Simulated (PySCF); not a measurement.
The multiplicity was assumed; other spin states weren't computed. def2 core potentials replace the inner electrons of In.

Excitations are Tamm–Dancoff values on a coarser integration grid. The basis has no diffuse functions, so Rydberg states are missing or too high.

# In2P2 cluster started as a rhombus (charge 0, multiplicity 1)

Level of theory: PBE0-D3(BJ)/def2-SVP (PySCF 2.14.0).

```
Property                                                                  Value
--------------------------------------  ---------------------------------------
HOMO                                                                   -5.44 eV
dipole moment                                                            0.00 D
LUMO                                                                   -2.55 eV
HOMO–LUMO gap                                                           2.89 eV
S1 excitation (TDA)                                                     1.49 eV
S1 oscillator strength                                                    0.000
T1 excitation (TDA)                                                     0.96 eV
S1–T1 gap (TDA)                                                         0.52 eV
vertical ionisation energy (Delta-SCF)                                  7.09 eV
total energy                                                      -1062.5823 Ha
cost                                    about 110 core-seconds (a rough figure)
```

Bond lengths (Å): In1–P2 2.761, In1–P4 2.761, P2–In3 2.761, P2–P4 2.070, In3–P4 2.761. Angles (°): P2–In1–P4 44.0, In1–P2–In3 136.0, In1–P2–P4 68.0, In3–P2–P4 68.0, P2–In3–P4 44.0, In1–P4–P2 68.0, In1–P4–In3 136.0, P2–P4–In3 68.0.
